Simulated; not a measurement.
Reactions of `CC1OC1C`.

Gas-phase electronic energies from the program, PBE0-D4/def2-TZVP geometries. CCSD(T)/CBS is the MP2 limit (def2-TZVPP, def2-QZVPP) plus CCSD(T) − MP2 in def2-TZVPP, frozen cores. This one scheme is used for every species. DFT in def2-TZVPP. Triplets are unrestricted, without spin–orbit coupling. def2 core potentials past Kr. For Br, In, Sb, Sn outer-core shells are correlated without core-valence functions, which leaves a few kJ/mol of doubt a bond. Scalar relativity is left out up to krypton. Each species was taken in one conformer, which may not be the lowest.

```tsv
reaction	PBE0-D4 (kcal/mol)	CCSD/CBS(def2) (kcal/mol)	PBE-D4 (kcal/mol)	CCSD(T)/CBS(def2) (kcal/mol)
`C[C@@H]1O[C@H]1C` → `CCC(C)=O`	-22.4	-24.4	-22.7	-24.3
`C[C@@H]1O[C@H]1C` + `[F][SnH]([SH])[Cl]` → `C[S][SnH]([F])[Cl]` + `CC1CO1`	6.7	7.0	6.1	6.7
`C[C@@H]1O[C@H]1C` → `C=COCC`	1.0	-1.5	0.0	-1.6
`C[C@@H]1O[C@H]1C` → `CCCC=O`	-14.7	-17.3	-15.2	-17.1
`C[C@@H]1O[C@H]1C` + `OB(Br)Br` → `COB(Br)Br` + `CC1CO1`	16.5	16.4	16.0	16.4
`C[C@@H]1O[C@H]1C` → `CC1CO1` + `[CH2]` (triplet)	108.1	106.0	110.1	108.7
`C[C@@H]1O[C@H]1C` + `[F][In]([F])[SH]` → `C[S][In]([F])[F]` + `CC1CO1`	8.4	8.7	7.6	8.5
`C[C@@H]1O[C@H]1C` → `OCC1CC1`	1.0	0.4	2.5	0.8
`C[C@@H]1O[C@H]1C` + H–F → `C[C@@H]1O[C@H]1F` + CH₄	4.1	6.5	2.8	6.7
`C[C@@H]1O[C@H]1C` + `[SbH3]` → `C[C@H]1O[C@@H]1[SbH2]` + CH₄	1.0	-0.1	-0.4	-0.9
```

Largest T1 diagnostic: 0.016, for `[F][In]([F])[SH]`.

Wall times of runs on species here (2 to 13 atoms): PBE-D4/def2-TZVPP single point (18 runs), 0.2 to 4.4 s each on 2 to 4 threads; CCSD(T)/def2-TZVPP single point (18 runs), 0.25 s to 6.9 min each on 2 to 4 threads, plus one NVIDIA H100 GPU for one of the runs. They ran on various AMD EPYC, Arm Neoverse and Intel Xeon processors (where recorded). Some hosts and some GPUs were shared, and the program was a development build.
